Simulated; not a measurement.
`C[Si]C(C)C` → `C=CCC[SiH3]`  (isomerisation)

Isolated molecules relaxed with PBE0-D4/def2-TZVP; ΔE leaves out vibrations. CCSD(T)/CBS adds triple-zeta CCSD(T) − MP2 to the extrapolated MP2 energy (def2 sets, frozen cores). One conformer a species, not always the lowest.

`C[Si]C(C)C`:

Cartesian coordinates in Å:
```
C 0.558 -1.478 -1.415
Si 1.464 0.138 -1.006
C 0.413 0.752 0.471
C -0.756 1.458 -0.230
C -0.074 -0.255 1.500
H 0.942 -2.223 -0.701
H -0.527 -1.450 -1.283
H 0.792 -1.845 -2.415
H 1.007 1.522 0.978
H -1.329 2.062 0.481
H -1.445 0.737 -0.678
H -0.426 2.139 -1.026
H -0.686 0.228 2.271
H -0.690 -1.033 1.041
H 0.756 -0.752 2.011
```

`C=CCC[SiH3]`:

```xyz
15

C     0.220   -2.239    0.252
C     0.877   -1.091    0.339
C     0.401    0.115    1.079
C     0.231    1.338    0.170
Si   -1.013    1.105   -1.222
H     0.612   -3.077   -0.312
H    -0.737   -2.380    0.745
H     1.831   -0.988   -0.177
H    -0.548   -0.116    1.574
H     1.119    0.357    1.873
H     1.194    1.617   -0.273
H    -0.088    2.200    0.766
H    -2.272    0.515   -0.688
H    -0.494    0.217   -2.295
H    -1.332    2.427   -1.830
```

```csv
species,CCSD(T)/CBS(def2) energy (Eh)
`C[Si]C(C)C`,-447.26089
`C=CCC[SiH3]`,-447.28294
```

**Question.** Work out ΔE.

**Answer.** ΔE = (-447.28294) − (-447.26089) = -0.02205 Eh = -13.8 kcal/mol.

Largest T1 diagnostic among the species: 0.011.

In def2-TZVPP, CCSD(T) changes the Hartree–Fock value by +6.9 kcal/mol (the triples alone add +0.1 kcal/mol) and MP2 changes it by +6.4 kcal/mol. The D4 term adds +1.0 kcal/mol with B3LYP and +0.5 kcal/mol with PBE0; it sums over pairs of atoms, weighted by their polarisabilities, and B3LYP, whose exchange is more repulsive, gets the larger term.

B3LYP here is the variant with VWN-RPA as its local correlation; programs differ in this.

Wall times of runs on species here (15 atoms): PBE0-D4/def2-TZVPP single point (2 runs), 3.6 to 4 s each; PBE0-D4/def2-TZVP relaxation (2 runs), 37 to 41 s each; PBE0-D4/def2-TZVP vibrational analysis, 4.3 min; CCSD(T)/def2-TZVPP single point (2 runs), 14 to 18 min each. They ran on 4 threads of Arm Neoverse V1 or Arm Neoverse V2. The hosts were shared, so the times are rough. The program was a development build.
